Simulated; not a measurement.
Neutral bismuth, 83 electrons, occupied as [Hg] 6p3. Method: non-relativistic Kohn-Sham, LDA (Slater exchange, Perdew-Wang correlation), spin-polarised, spherical densities, point nucleus; open shells are filled with parallel spins first (spin-orbit coupling, left out, can overturn this in heavy ions); relativity is left out, which matters for an element this heavy; computed with a radial shooting solver on a logarithmic mesh with Libxc functionals.

Radial electron density D(r) = 4 pi r^2 rho(r):

r (bohr)  D(r) (e/bohr)   spin D(r)
0.001533          9.406  -0.0000242
0.002095          15.99  -0.0000378
0.002862          26.29  -0.0000510
0.00391           41.26  -0.0000439
0.005342          60.83   0.0000498
0.007239          81.95    0.000399
0.00989           99.97     0.00145
0.01351           107.1     0.00406
0.01846           102.4     0.00939
0.02522           99.02      0.0175
0.03418           115.0      0.0237
0.04669           144.0      0.0182
0.06379           147.8   -0.000502
0.08714           127.6   -0.000275
0.1181            134.7      0.0354
0.1613            137.8      0.0292
0.2204            94.86    -0.00115
0.3011            92.29      0.0727
0.4114            91.60      0.0326
0.5575            46.51      0.0396
0.7617            26.94       0.214
1.041             21.70      0.0146
1.422             10.31       0.139
1.942             4.265       0.927
2.632             2.397        1.25
3.596             1.079       0.774
4.912            0.2743       0.232
6.711           0.03313      0.0309
9.169          0.001567     0.00153

D(r) has 4 maxima, at r = 0.0136, 0.0561, 0.143, 0.356 bohr, and minima at 0.0235, 0.0952, 0.257 bohr, inside which lie 1.92, 11.43, 30.54 electrons.

Run time: the calculation behind this took 0.31 s (wall time) on one thread of Intel Xeon Platinum 8488C. The host was shared with other jobs.
